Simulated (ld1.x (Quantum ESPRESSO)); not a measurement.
# Scattering properties, PAW potential for Te (Z = 52)

ld1.x (Quantum ESPRESSO) 7.5 input, shortened:

```
&input
   title='Te', zed=52., rel=1, dft='PBE', iswitch=3,
   config='[Kr] 4d10 5s1 5p5'
 /
 &inputp
   pseudotype=3, lpaw=.true., tm=.true., lloc=-1, rcloc=1.95,
   nlcc=.true., new_core_ps=.true., rcore=1.35,
   which_augfun='PSQ', rmatch_augfun_nc=.true.
 /
4
5S  1  0   1.00   0.00  1.40  1.75  0.0
5S  1  0   0.00   3.05  1.40  1.75  0.0
5P  2  1   5.00   0.00  2.05  2.30  0.0
5P  2  1   0.00   4.50  2.05  2.30  0.0
 &test
   configts(1)='5s1 5p5'
 /
```

The phase is arctan(r·u′/u) with u = r·R(r), unwrapped; energies in Ry, scanned from -3 to 5 Ry. A pole is an energy at which the radial function vanishes at the test radius. The pseudo phase is shifted by a multiple of π to meet the all-electron one at the reference energy, and phase errors are pseudo minus all-electron; the curves can meet again beyond the range given. Levels narrower than the energy grid can be missing from the lists of poles.

For each channel, where are the poles, and over which energies does the pseudopotential scatter like the atom?

```
channel  radius (bohr)  reference energy (Ry)  poles, all-electron  poles, pseudo  unbroken range about the reference energy with phases within 0.05 rad  phase error 1 Ry above the reference energy (rad)
      s           2.50                  -1.17                 0.06     0.06, 4.73                                                              below 4.3                                             -0.000
      p           2.50                  -0.48                 1.44           1.44                                                        the whole range                                             -0.001
```

Note: ghost state, extra bound levels that the all-electron valence spectrum of the same l lacks: d at -1.11 eV. A true bound ghost makes a file unfit for plane-wave use.

Phases in the p channel:

| E (Ry) | all-electron | pseudo |
| --- | --- | --- |
| -3.00 | 1.280 | 1.279 |
| -2.76 | 1.260 | 1.259 |
| -2.52 | 1.235 | 1.234 |
| -2.28 | 1.203 | 1.202 |
| -2.04 | 1.162 | 1.161 |
| -1.80 | 1.107 | 1.106 |
| -1.56 | 1.028 | 1.027 |
| -1.32 | 0.905 | 0.905 |
| -1.08 | 0.701 | 0.700 |
| -0.84 | 0.337 | 0.336 |
| -0.60 | -0.226 | -0.226 |
| -0.36 | -0.748 | -0.748 |
| -0.12 | -1.063 | -1.063 |
| 0.12 | -1.242 | -1.242 |
| 0.36 | -1.352 | -1.353 |
| 0.60 | -1.426 | -1.427 |
| 0.84 | -1.480 | -1.481 |
| 1.08 | -1.522 | -1.522 |
| 1.32 | -1.556 | -1.556 |
| 1.56 | -1.584 | -1.585 |
| 1.80 | -1.610 | -1.610 |
| 2.04 | -1.633 | -1.634 |
| 2.28 | -1.655 | -1.656 |
| 2.52 | -1.677 | -1.678 |
| 2.76 | -1.699 | -1.700 |
| 3.00 | -1.722 | -1.723 |
| 3.24 | -1.748 | -1.748 |
| 3.48 | -1.776 | -1.776 |
| 3.72 | -1.809 | -1.810 |
| 3.96 | -1.849 | -1.849 |
| 4.20 | -1.899 | -1.899 |
| 4.44 | -1.966 | -1.966 |
| 4.68 | -2.059 | -2.059 |
| 4.92 | -2.197 | -2.199 |

Cost: the calculation behind this took 1.1 s of wall time on one thread (processor not recorded).
